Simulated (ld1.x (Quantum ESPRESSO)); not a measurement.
Transferability test, RRKJ potential for ytterbium

ld1.x (Quantum ESPRESSO) 7.5 input, shortened:

```
&input
   title='Yb', zed=70., rel=1, dft='PBESOL', iswitch=3,
   config='[Xe] 4f14 5d0 6s0 6p0'
 /
 &inputp
   pseudotype=2, tm=.false., lloc=-1, rcloc=1.50,
   nlcc=.true., new_core_ps=.true., rcore=0.35
 /
4
5S  1  0   2.00   0.00  2.10  2.10  0.0
5P  2  1   6.00   0.00  1.75  1.75  0.0
5D  3  2   0.00   0.00  3.30  3.30  0.0
4F  4  3  14.00   0.00  0.80  0.80  0.0
 &test
   configts(1)='4f14 5s2 5p6 5d0 6s0 6p0'
 /
```

Energies are relative to the spin-unpolarised reference configuration 4f14 5s2 5p6 5d0 6s0 6p0; without spin polarisation the order of configurations can differ from experiment. Not all tests gave a result: 2 of 7 tests not solved or not reliable. Left out of the table: 4f14 5s2 5p6 5d0.5 6s1.5 6p0 (solver errors, printed error -6679 eV); 4f14 5s2 5p6 5d1 6s1 6p0 (solver errors, printed error -6535 eV).

```tsv
valence configuration	charge	ΔE all-electron (eV)	error AE − PS (meV)
4f14 5s2 5p6 5d0 6s2 6p0	0	-18.670	+2166
4f14 5s2 5p6 5d0 6s1 6p0	+1	-12.126	+1583
4f13 5s2 5p6 5d0 6s0 6p0	+3	26.627	+7.5
4f14 5s2 5p6 5d0 6s0 6p2	0	-12.610	+15
4f14 5s2 5p5 5d0 6s2 6p0	+1	14.370	+4070
```

Levels in the configuration 4f14 5s2 5p6 5d0 6s2 6p0:

```tsv
level	all-electron (eV)	pseudo (eV)
4f	-3.060	-0.913
5s	-54.972	-53.183
5p	-27.460	-25.863
6s	-3.936	-4.231
```

These tests converged, but a pseudo level misses the all-electron one widely, so the file describes the atom poorly there or has found another state: 4f14 5s2 5p6 5d0 6s2 6p0: 4f by 2.1 eV (a node warning on the way); 4f13 5s2 5p6 5d0 6s0 6p0: empty 6s by 6.1 eV (a node warning on the way); 4f14 5s2 5p5 5d0 6s2 6p0: 4f by 3.7 eV.

Time and hardware: the calculation behind this needed 4 s of wall time on one thread (processor not recorded).
